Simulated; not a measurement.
Calculated with an electronic-structure code (gas phase, PBE0-D4/def2-TZVP geometries, no zero-point term in ΔE). CCSD(T)/CBS is the MP2 limit (def2-TZVPP, def2-QZVPP) plus CCSD(T) − MP2 in def2-TZVPP, frozen cores. This one scheme is used for every species. DFT in def2-TZVPP. Scalar relativity is left out up to krypton. One conformer a species, not always the lowest.

Consider the hydrogenolysis of a Zn–O bond: `[NH2][Zn][O]CF` + H₂ → `[NH2][ZnH]` + `OCF`.

```
         species  PBE0-D4 energy (Eh)
`[NH2][Zn][O]CF`          -2049.33969
              H₂             -1.16855
    `[NH2][ZnH]`          -1835.65549
           `OCF`           -214.84492
```

Problem. Work out ΔE.

Solution. ΔE = (-1835.65549) + (-214.84492) − (-2049.33969) − (-1.16855) = 0.00783 Eh = +4.9 kcal/mol. CCSD(T)/CBS gives +8.5 kcal/mol.

Largest T1 diagnostic among the species: 0.016.

From r2SCAN to r2SCAN0 (25 % exact exchange), in def2-TZVPP and without D4, ΔE moves by −1.2 kcal/mol. In def2-TZVPP, CCSD(T) changes the Hartree–Fock value by +3.2 kcal/mol (the triples alone add +0.9 kcal/mol) and MP2 by +4.3 kcal/mol.

Wall times of runs on species here (2 to 9 atoms): CCSD(T)/def2-QZVPP single point, 0.15 s on 2 threads; PBE0-D4/def2-TZVP vibrational analysis (4 runs), 0.15 to 53 s each on 2 threads, plus one NVIDIA H100 GPU for one of the runs. The processor was AMD EPYC 7R13 (where recorded). Some hosts and some GPUs were shared, and the program was a development build.
